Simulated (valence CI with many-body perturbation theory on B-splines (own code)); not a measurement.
Values are calculated unless marked as measured or tabulated.
Hyperfine factors and g values of Ra82+

Method: valence CI with perturbative core correlation (CI+MBPT): four valence electrons over a frozen Dirac-Fock core [He], a basis of 11 s, 11 p, 9 d, 7 f, 5 g, 2 h, 1 i functions for each j, with the one-electron correlation potential Σ1, the two-electron term Σ2, the three-electron term Σ3, Breit, model QED; selected CI, second order for the rest (own B-spline code, finite nucleus).

The last digits are not significant, and no measured levels were compared; by estimate large intervals hold to a few tenths of a per cent, small ones and those within an open d or f shell to about a per cent. Among the levels kept, up to 280 cm⁻¹ of a level comes from second order outside the variational space, and about a tenth of that is noise between levels of different J, which matters for small intervals.

A/g_I is the dipole constant over the nuclear g factor μ/I (μ in nuclear magnetons, uniformly magnetised nucleus), B/Q the quadrupole constant per barn. Both hold the static response of the core; the bare values leave it out. Large factors of s and p1/2 electrons are usually good to 5 to 10 %; those of open d and f shells near neutrality can be off by tens of per cent, and small factors of p3/2, d and f electrons come from cancelling terms and can be off by a factor of two or in sign, in half-filled shells by more. B is blank for J = 1/2, where it vanishes, and for nearly pure S terms. Energies count from the lowest level. Levels with J = 0 are left out.

Levels are named by their leading jj configuration (3d3/2^4 stands for four electrons in 3d with j = 3/2), which in mixed levels can hold well under half, so a name can repeat and another be missing. Letters in brackets count levels of one name in rising energy.

```
                     Level  E (eV)      g  A/g_I (MHz)  A/g_I bare  B/Q (MHz/b)  B/Q bare
    (2s^2 2p1/2 2p3/2) J=1    3208  1.455     -2800000    -2750000      1530000   1530000
    (2s^2 2p1/2 2p3/2) J=2    3225  1.112      5770000     5780000      2950000   2960000
    (2s 2p1/2^2 2p3/2) J=2    3615  1.459     1.47e+07    1.46e+07      2980000   2990000
    (2s 2p1/2^2 2p3/2) J=1    3727  1.108    -1.18e+07   -1.16e+07      1640000   1650000
        (2s^2 2p3/2^2) J=2    6474  1.278      1500000     1530000        95900     96000
(2s 2p1/2 2p3/2^2) J=2 [a]    6790  1.533     1.01e+07    1.00e+07       288000    288000
    (2s 2p1/2 2p3/2^2) J=3    6836  1.274     1.32e+07    1.31e+07        -7840     -7890
(2s 2p1/2 2p3/2^2) J=1 [a]    6954  1.290    -1.51e+07   -1.49e+07      -631000   -632000
(2s 2p1/2 2p3/2^2) J=2 [b]    6960  1.026     -1290000    -1200000      -202000   -202000
(2s 2p1/2 2p3/2^2) J=1 [b]    6966  1.263     3.56e+07    3.53e+07       391000    391000
     (2p1/2^2 2p3/2^2) J=2    7391  1.285      1410000     1480000        92200     92300
          (2s 2p3/2^3) J=2   10133  1.428     1.48e+07    1.47e+07     -3090000  -3100000
          (2s 2p3/2^3) J=1   10244  1.131    -1.19e+07   -1.17e+07     -1410000  -1410000
       (2p1/2 2p3/2^3) J=1   10625  1.455     -2900000    -2800000     -1520000  -1520000
       (2p1/2 2p3/2^3) J=2   10643  1.105      5760000     5780000     -3140000  -3140000
       (2s^2 2p1/2 3s) J=1   15841  1.282     1.73e+07    1.72e+07       -18500    -18500
    (2s^2 2p1/2 3p1/2) J=1   15955  0.614     1.22e+07    1.22e+07        -4230     -4240
       (2s 2p1/2^2 3s) J=1   16217  1.969     3.52e+07    3.49e+07         5080      5090
    (2s 2p1/2^2 3p1/2) J=1   16345  1.302     3.02e+07    2.99e+07        -7730     -7730
    (2s^2 2p1/2 3p3/2) J=2   16932  1.132      5020000     5020000       947000    948000
    (2s^2 2p1/2 3p3/2) J=1   16933  1.491     -4080000    -4050000       478000    478000
    (2s^2 2p1/2 3d3/2) J=2   17012  0.730      4900000     4880000       188000    189000
    (2s^2 2p1/2 3d3/2) J=1   17041  0.823     -4350000    -4340000        87400     87900
    (2s^2 2p1/2 3d5/2) J=2   17259  1.290     -1830000    -1830000       220000    221000
    (2s^2 2p1/2 3d5/2) J=3   17266  1.082      3210000     3200000       181000    182000
    (2s 2p1/2^2 3p3/2) J=2   17316  1.463     1.28e+07    1.27e+07       882000    883000
    (2s 2p1/2^2 3p3/2) J=1   17321  1.145    -1.31e+07   -1.30e+07       483000    483000
    (2s 2p1/2^2 3d3/2) J=1   17394  0.477    -1.34e+07   -1.32e+07        86400     86900
    (2s 2p1/2^2 3d3/2) J=2   17400  1.082     1.38e+07    1.37e+07       168000    169000
    (2s 2p1/2^2 3d5/2) J=3   17637  1.311      9210000     9130000       174000    175000
    (2s 2p1/2^2 3d5/2) J=2   17657  1.040     -8960000    -8870000       142000    143000
```

The calculation behind this took 3.9 min (wall time) on one thread of Arm Neoverse V1. The host was shared with other jobs.
